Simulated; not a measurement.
`N[CH2][Zn][SiH3]` + `[GeH3][SeH]` → `[SiH3][Se][GeH3]` + `N[CH2][ZnH]`  (cleavage of the Si–Zn bond)

Calculated with an electronic-structure code (gas phase, PBE0-D4/def2-TZVP geometries, no zero-point term in ΔE). CBS: MP2 limit from def2 TZ/QZ plus the TZ coupled-cluster correction, frozen cores. DFT in def2-TZVPP. For Ge, Se outer-core shells are correlated without core-valence functions, which leaves a few kJ/mol of doubt a bond. Scalar relativity is left out up to krypton. One conformer a species, not always the lowest.

CCSD(T)/CBS gives -49.7 kJ/mol.

(1) Another level gave -41.4 kJ/mol. Which?
A. SCS-MP2/def2-TZVPP
B. BHLYP-D4/def2-TZVPP
C. ωB97X-V/def2-TZVPP
D. r2SCAN/def2-TZVPP

Largest T1 diagnostic among the species: 0.014.

## Answers

(1) D. r2SCAN -41.4, SCS-MP2/def2-TZVPP -56.5, BHLYP-D4 -52.4, ωB97X-V -48.2 kJ/mol.

Leaving LDA and LC-ωPBE aside and taking each functional with its dispersion term where it has one, the values, not all of them listed here, spread over 18.1 kJ/mol, from BHLYP-D4 to PBE-D4. LDA lies −4.3 kJ/mol from PBE without D4. From BLYP to BHLYP (50 % exact exchange), in def2-TZVPP and without D4, ΔE moves by −17.6 kJ/mol. The D4 term adds −8.2 kJ/mol with B3LYP and −4.3 kJ/mol with PBE0; it sums over pairs of atoms, weighted by their polarisabilities, and B3LYP, whose exchange is more repulsive, gets the larger term.

B3LYP here is the variant with VWN-RPA as its local correlation; programs differ in this.

CCSD(T)/CBS has its own doubt, a few kJ/mol and more with outer-core shells, so smaller differences from it don't rank the levels.

Wall times of runs on species here (6 to 11 atoms): LC-wPBE/def2-TZVPP single point (3 runs), 1.7 to 2.8 s each; BHLYP-D4/def2-TZVPP single point (4 runs), 2.1 to 3.3 s each; PBE0-D4/def2-TZVP relaxation (4 runs), 11 to 55 s each; PBE0-D4/def2-TZVP vibrational analysis (4 runs), 59 s to 1.8 min each. They ran on 2 to 4 threads of various Arm Neoverse and Intel Xeon processors (where recorded). Some hosts were shared, so the times are rough. The program was a development build.
